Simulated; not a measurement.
Gas-phase electronic energies from the program, PBE0-D4/def2-TZVP geometries. CCSD(T)/CBS adds triple-zeta CCSD(T) − MP2 to the extrapolated MP2 energy (def2 sets, frozen cores). DFT in def2-TZVPP. For Se outer-core shells are correlated without core-valence functions, which leaves a few kJ/mol of doubt a bond. Scalar relativity is left out up to krypton. One conformer a species, not always the lowest.

`CO[SiH](C)F` + `CO[SiH](F)[SeH]` → `CO[SiH](F)[Se]C` + `C[SiH](O)F`  (substitution at a C–O bond)

`CO[SiH](C)F`:

Cartesian coordinates in Å:
```
C 0.446 1.161 1.736
O 0.256 0.039 0.902
Si -0.253 0.109 -0.643
C -0.196 -1.593 -1.345
F -1.759 0.654 -0.693
H 1.068 0.860 2.580
H 0.949 1.978 1.206
H -0.511 1.528 2.119
H 0.549 1.111 -1.392
H -0.811 -2.273 -0.751
H 0.829 -1.973 -1.348
H -0.568 -1.600 -2.372
```

`CO[SiH](F)[SeH]`:

```xyz
10

C    -1.321   -0.105   -0.823
O    -0.133   -0.779   -0.467
Si    1.231   -0.093    0.076
F     2.182   -1.317    0.412
Se    0.890    1.212    1.895
H    -1.186    0.471   -1.743
H    -2.094   -0.855   -0.990
H    -1.647    0.572   -0.027
H     1.899    0.762   -0.930
H     0.180    0.133    2.597
```

`CO[SiH](F)[Se]C`:

Z-matrix (Å, degrees):
```
C
O 1 1.412
H 1 1.090 2 107.9
H 1 1.094 2 111.4 3 119.5
H 1 1.095 2 111.1 3 -119.1
Si 2 1.622 1 126.0 3 -175.0
Se 6 2.252 2 109.9 1 61.2
F 6 1.589 2 105.4 1 -177.5
H 6 1.484 2 113.5 1 -61.4
C 7 1.960 6 95.9 2 -163.2
H 10 1.087 7 110.1 6 -79.0
H 10 1.089 7 110.2 6 43.3
H 10 1.088 7 106.4 6 161.9
```

`C[SiH](O)F`:

Z-matrix (Å, degrees):
```
C
Si 1 1.851
H 1 1.093 2 110.5
H 1 1.093 2 110.6 3 -119.8
H 1 1.093 2 111.4 3 119.7
O 2 1.634 1 113.2 3 179.7
F 2 1.601 1 107.2 3 -59.2
H 2 1.477 1 113.7 3 59.6
H 6 0.958 2 119.0 1 51.4
```

| level | ΔE (kcal/mol) |
| --- | --- |
| r2SCAN | -10.3 |
| SCS-MP2/def2-TZVPP | -11.2 |
| SCS-MP2/def2-QZVPP | -11.5 |
| MP2/CBS(def2) | -13.1 |

(1) What does CCSD(T)/CBS give? (An estimate is asked.)

Largest T1 diagnostic among the species: 0.011.

Results:

(1) Computed: -11.3 kcal/mol. The listed levels differ from it by 1.0, 0.1, -0.2, -1.8 kcal/mol.

In def2-TZVPP, CCSD(T) changes the Hartree–Fock value by −3.4 kcal/mol (the triples alone add −0.5 kcal/mol) and MP2 changes it by −5.2 kcal/mol.

CCSD(T)/CBS has its own doubt, a few kJ/mol and more with outer-core shells, so smaller differences from it don't rank the levels.

Wall times of runs on species here (9 to 13 atoms): PBE0-D4/def2-TZVPP single point (4 runs), 2.4 to 4.8 s each on 2 to 4 threads, plus one NVIDIA H100 GPU for one of the runs; MP2/def2-QZVPP single point (4 runs), 9 to 35 s each on 2 to 4 threads, plus one NVIDIA H100 GPU for one of the runs; CCSD(T)/def2-TZVPP single point (4 runs), 12 s to 4 min each on 2 to 4 threads, plus one NVIDIA H100 GPU for one of the runs; PBE0-D4/def2-TZVP vibrational analysis (3 runs), 1.8 to 2.8 min each on 2 to 4 threads. They ran on various AMD EPYC, Arm Neoverse and Intel Xeon processors (where recorded). Some hosts and some GPUs were shared with other jobs. The program was a development build.
